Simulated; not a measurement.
Geometry optimisation of C₁₁H₁₃OTi⁺, that is TiCp2(OMe) with one electron fewer.

```yaml
crystal:
  periodic: [false, false, false]
  atoms:
    - {symbol: Ti, position_ang: [0.012080, -0.003992, -0.131871]}
    - {symbol: C, position_ang: [0.533352, 0.494245, 2.150498]}
    - {symbol: C, position_ang: [-0.020691, -0.808349, 2.122413]}
    - {symbol: C, position_ang: [-1.360585, -0.712207, 1.658556]}
    - {symbol: C, position_ang: [-1.635616, 0.663441, 1.426154]}
    - {symbol: C, position_ang: [-0.457321, 1.409831, 1.703340]}
    - {symbol: H, position_ang: [1.561180, 0.746957, 2.414763]}
    - {symbol: H, position_ang: [0.506158, -1.733287, 2.361383]}
    - {symbol: H, position_ang: [-2.060361, -1.539633, 1.534269]}
    - {symbol: H, position_ang: [-2.582333, 1.074366, 1.077313]}
    - {symbol: H, position_ang: [-0.344898, 2.491631, 1.621093]}
    - {symbol: C, position_ang: [0.171657, -0.070287, -2.488027]}
    - {symbol: C, position_ang: [-0.048900, 1.285078, -2.127345]}
    - {symbol: C, position_ang: [-1.358388, 1.377712, -1.578312]}
    - {symbol: C, position_ang: [-1.930615, 0.083282, -1.581453]}
    - {symbol: C, position_ang: [-0.978714, -0.822150, -2.128190]}
    - {symbol: H, position_ang: [1.100748, -0.479537, -2.882078]}
    - {symbol: H, position_ang: [0.651990, 2.109836, -2.263102]}
    - {symbol: H, position_ang: [-1.826705, 2.285478, -1.195454]}
    - {symbol: H, position_ang: [-2.917809, -0.182787, -1.201572]}
    - {symbol: H, position_ang: [-1.118051, -1.894720, -2.269979]}
    - {symbol: O, position_ang: [1.702098, -0.689889, -0.237459]}
    - {symbol: C, position_ang: [2.844314, -1.165201, 0.373888]}
    - {symbol: H, position_ang: [2.755946, -1.201322, 1.481141]}
    - {symbol: H, position_ang: [3.718218, -0.528649, 0.132572]}
    - {symbol: H, position_ang: [3.083247, -2.189858, 0.027457]}
basis:
  gaussian: {orbitals: def2-SVP}
total_charge: 1
hamiltonian: {xc: r2scan, dispersion: d4}
scf: {lower_state_search: "off"}
output: {orbitals: {seedname: orbitals}}
relax: {f_tol: 0.03, max_steps: 70}
```

```sh
$ dft run in.yaml --threads 2 --pin off --events-out ev --progress --plain --max-ram 32768MiB --backend cuda --devices 0, --max-vram 18GiB
```

Output, abridged:

```
Functional definition: r2SCAN
mean field -36756.10659154 eV, -1350.7620030551 hartree, gradient 3.1e-6 eV, S^2 0.000000; 0 other end points of the search recorded, 0 dependent functions left out
relax step   1: F+E_penalty+E_count = -36756.32978746 eV  Δ(F+E_penalty+E_count) = +0.000e0 eV  max|allowed force component| = 1.345e0 eV/Å  Δτ_max = 0.0000 Å  (40 SCF iters, accepted)
mean field -36756.17653649 eV, -1350.7645734846 hartree, gradient 4.0e-6 eV, S^2 0.000000; 0 other end points of the search recorded, 0 dependent functions left out
relax step   2: F+E_penalty+E_count = -36756.40240011 eV  Δ(F+E_penalty+E_count) = -7.261e-2 eV  max|allowed force component| = 6.053e-1 eV/Å  Δτ_max = 0.0745 Å  (23 SCF iters, accepted)
mean field -36756.18835983 eV, -1350.7650079843 hartree, gradient 2.5e-6 eV, S^2 0.000000; 0 other end points of the search recorded, 0 dependent functions left out
relax step   3: F+E_penalty+E_count = -36756.41442808 eV  Δ(F+E_penalty+E_count) = -1.203e-2 eV  max|allowed force component| = 2.597e-1 eV/Å  Δτ_max = 0.0244 Å  (24 SCF iters, accepted)
mean field -36756.19112678 eV, -1350.7651096679 hartree, gradient 2.5e-6 eV, S^2 0.000000; 0 other end points of the search recorded, 0 dependent functions left out
relax step   4: F+E_penalty+E_count = -36756.41682581 eV  Δ(F+E_penalty+E_count) = -2.398e-3 eV  max|allowed force component| = 7.647e-2 eV/Å  Δτ_max = 0.0140 Å  (25 SCF iters, accepted)
mean field -36756.19121101 eV, -1350.7651127635 hartree, gradient 2.5e-6 eV, S^2 0.000000; 0 other end points of the search recorded, 0 dependent functions left out
relax step   5: F+E_penalty+E_count = -36756.41687097 eV  Δ(F+E_penalty+E_count) = -4.516e-5 eV  max|allowed force component| = 5.111e-2 eV/Å  Δτ_max = 0.0340 Å  (24 SCF iters, accepted)
mean field -36756.19171725 eV, -1350.7651313675 hartree, gradient 2.5e-6 eV, S^2 0.000000; 0 other end points of the search recorded, 0 dependent functions left out
relax step   6: F+E_penalty+E_count = -36756.41730827 eV  Δ(F+E_penalty+E_count) = -4.373e-4 eV  max|allowed force component| = 1.405e-2 eV/Å  Δτ_max = 0.0156 Å  (25 SCF iters, accepted)
Total energy: -36756.41732893 eV, -1350.7734224438 hartree
Atom 0 at     0.012263    -0.003904    -0.110969 Å, force    -0.000842     0.002261    -0.011974 eV/Å
Atom 1 at     0.521412     0.493889     2.116984 Å, force     0.005379    -0.008264    -0.000622 eV/Å
Atom 2 at    -0.033586    -0.808817     2.081950 Å, force     0.004190     0.003485     0.001783 eV/Å
Atom 3 at    -1.384799    -0.699010     1.635888 Å, force     0.004047     0.007009    -0.005220 eV/Å
Atom 4 at    -1.667837     0.675435     1.430020 Å, force    -0.014047     0.005565     0.005630 eV/Å
Atom 5 at    -0.483851     1.411831     1.690351 Å, force    -0.001457    -0.011068    -0.000767 eV/Å
Atom 6 at     1.544550     0.751663     2.395238 Å, force    -0.000022    -0.000328     0.001807 eV/Å
Atom 7 at     0.483389    -1.737445     2.329582 Å, force     0.006000     0.000514     0.002412 eV/Å
Atom 8 at    -2.086170    -1.525876     1.504715 Å, force    -0.000880    -0.001324    -0.001786 eV/Å
Atom 9 at    -2.620653     1.091356     1.103763 Å, force     0.001763    -0.000162     0.003229 eV/Å
Atom 10 at    -0.369661     2.494884     1.606985 Å, force     0.000058     0.001119    -0.001006 eV/Å
Atom 11 at     0.194617    -0.087855    -2.488550 Å, force    -0.001939    -0.001312    -0.012500 eV/Å
Atom 12 at    -0.011261     1.257774    -2.102671 Å, force    -0.007095    -0.005810     0.006339 eV/Å
Atom 13 at    -1.308913     1.359865    -1.513047 Å, force     0.000832    -0.009456    -0.004722 eV/Å
Atom 14 at    -1.890022     0.066076    -1.518646 Å, force     0.005797     0.007163    -0.008895 eV/Å
Atom 15 at    -0.947503    -0.832440    -2.102549 Å, force    -0.001455     0.008853     0.008561 eV/Å
Atom 16 at     1.107756    -0.495958    -2.920072 Å, force     0.000156    -0.001127     0.000961 eV/Å
Atom 17 at     0.699257     2.077064    -2.235628 Å, force     0.001844     0.000058     0.001063 eV/Å
Atom 18 at    -1.774836     2.276382    -1.149063 Å, force     0.000177     0.001363     0.001520 eV/Å
Atom 19 at    -2.883877    -0.198816    -1.156565 Å, force    -0.000269    -0.000117     0.000767 eV/Å
Atom 20 at    -1.086322    -1.907711    -2.238861 Å, force     0.000584    -0.001466     0.001540 eV/Å
Atom 21 at     1.662466    -0.659616    -0.225033 Å, force    -0.003065     0.003826     0.007024 eV/Å
Atom 22 at     2.837270    -1.148895     0.358414 Å, force    -0.012331     0.004816     0.006181 eV/Å
Atom 23 at     2.769670    -1.176719     1.460960 Å, force     0.003748    -0.002983     0.002300 eV/Å
Atom 24 at     3.683645    -0.506500     0.064330 Å, force     0.005134    -0.001181    -0.002407 eV/Å
Atom 25 at     3.033000    -2.166667    -0.017528 Å, force     0.003693    -0.001433    -0.001219 eV/Å
Dipole moment:     0.099381    -0.046050     0.143149 e Å
Checks for a lower state left out: stability, starts, cluster_reference, orbital_swaps, neighbouring_geometries, increment
```

Hardware: 2 threads of AMD EPYC 7R13 on a shared host and a share (18 GiB) of an NVIDIA H100 80GB HBM3. Wall time 30 s, peak host memory 0.95 GiB.
